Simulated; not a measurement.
A nudged elastic band was laid between two geometries of CH6BClO (10 atoms, charge 0, multiplicity 1).

The calculation used an electronic-structure code, RKS PBE-D4/6-31G*.

```
movable images  : 5
climbing image  : yes
spring          : 5.0 eV/Å²
optimiser       : quadratic models (default)
start path      : through a guess of the saddle point
force threshold : 0.03 eV/Å
iteration limit : 60
end points      : relaxed
```

First end point:

```xyz
10
Properties=species:S:1:pos:R:3
B 0.089 -0.034 0.237
H 0.204 -0.647 1.274
C 1.310 0.065 -0.772
H 1.503 -0.931 -1.208
H 1.128 0.747 -1.624
H 2.239 0.382 -0.266
Cl -1.572 -0.361 -0.573
O -0.135 1.561 0.819
H -0.386 2.082 0.020
H -0.965 1.511 1.348
```

Last end point:

```xyz
10
Properties=species:S:1:pos:R:3
B -0.047 0.589 -0.805
H -0.142 0.294 3.409
C 1.388 0.055 -1.135
H 1.406 -1.050 -1.101
H 1.686 0.334 -2.161
H 2.141 0.440 -0.428
Cl -1.450 0.143 -1.851
O -0.273 1.393 0.272
H -1.219 1.634 0.353
H -0.075 0.546 2.703
```

Question: Which bonds break or form, and what moves?

Answer: Bonds broken: B1–H2, O8–H10. Bonds formed: H2–H10. CH6BClO becomes CH4BClO + H2.

Question: Give the energies along the band, and the barrier.

Answer: The forces met the threshold. The highest image is number 2 of 0 to 6, 0.95 eV above the first end and 1.86 eV above the last; the last end lies 0.91 eV below the first. Neighbouring images differ by up to 1.6 eV, so the band resolves the path poorly. A vibrational analysis at the climbing image gives one clearly imaginary mode, 1234i cm⁻¹: a first-order saddle point. The orbitals stay closed-shell, which can raise the energy where a bond breaks towards radicals; this wasn't checked here.

```json
{"image": "0", "path coordinate (Å)": "0.00", "energy (eV)": "0.00", "B1–H2 (Å)": "1.21", "O8–H10 (Å)": "0.99", "H2–H10 (Å)": "2.46"}
{"image": "1", "path coordinate (Å)": "1.03", "energy (eV)": "0.04", "B1–H2 (Å)": "1.21", "O8–H10 (Å)": "0.98", "H2–H10 (Å)": "2.16"}
{"image": "2", "path coordinate (Å)": "2.06", "energy (eV)": "0.95", "B1–H2 (Å)": "1.37", "O8–H10 (Å)": "1.29", "H2–H10 (Å)": "1.04"}
{"image": "3", "path coordinate (Å)": "3.07", "energy (eV)": "-0.64", "B1–H2 (Å)": "2.32", "O8–H10 (Å)": "2.16", "H2–H10 (Å)": "0.75"}
{"image": "4", "path coordinate (Å)": "4.09", "energy (eV)": "-0.89", "B1–H2 (Å)": "3.19", "O8–H10 (Å)": "2.71", "H2–H10 (Å)": "0.75"}
{"image": "5", "path coordinate (Å)": "5.10", "energy (eV)": "-0.91", "B1–H2 (Å)": "3.82", "O8–H10 (Å)": "2.64", "H2–H10 (Å)": "0.75"}
{"image": "6", "path coordinate (Å)": "6.11", "energy (eV)": "-0.91", "B1–H2 (Å)": "4.23", "O8–H10 (Å)": "2.58", "H2–H10 (Å)": "0.75"}
```

Question: What is the geometry of the highest image?

Answer: 
```xyz
10
Properties=species:S:1:pos:R:3
B -0.022 0.309 -0.006
H 0.018 -0.234 1.247
C 1.340 0.034 -0.747
H 1.497 -1.042 -0.935
H 1.333 0.547 -1.726
H 2.204 0.415 -0.175
Cl -1.589 -0.275 -0.744
O -0.155 1.797 0.524
H -1.109 2.032 0.481
H -0.103 0.795 1.336
```

The band took 19 iterations and of the order of 4 core-minutes.

Run time: 4 min on 1 thread of Arm Neoverse V1, with other jobs on the host, peak memory 0.13 GiB.
